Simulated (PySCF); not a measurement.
**Ionisation energy of Ra(75+) by level of theory**

Ra(75+) [Ne] 3s2 3p1 (2P) → Ra(76+) [Ne] 3s2 (1S), as a difference of total energies. Computed with PySCF 2.14 in an even-tempered Gaussian basis (17 s from 25 bohr⁻², ratio 2.5; 12 p from 32 bohr⁻², ratio 2.5; 4 d from 120 bohr⁻², ratio 2.7; 4 f from 180 bohr⁻², ratio 2.7), with scalar relativity by spin-free X2C-1e. Correlated levels: outer shells: 1s2 frozen; virtual orbitals above 40 to 60 times the deepest correlated orbital energy dropped. The calculations carry no spin-orbit coupling.

| method | ionisation energy (eV) |
| --- | --- |
| UHF | 9774.5 |
| LDA | 9775.6 |
| PBE | 9778.2 |
| PBE0 | 9777.6 |
| r2SCAN | 9777.6 |
| M06-2X | 9778.8 |
| M06-L | 9775.0 |
| MP2 (outer shells) | 9775.3 |
| SCS-MP2 (outer shells) | 9775.2 |

A first-order spin-orbit estimate (lowest level to lowest level, LS coupling) adds 503.2 eV.

Breit and QED terms and the two-electron picture change are absent.

First order in ζ underestimates the shift of j = l − 1/2 levels at high Z.

For comparison: 10360 ± 100 eV (theoretical estimate listed by NIST; NIST Atomic Spectra Database, ionization energies).
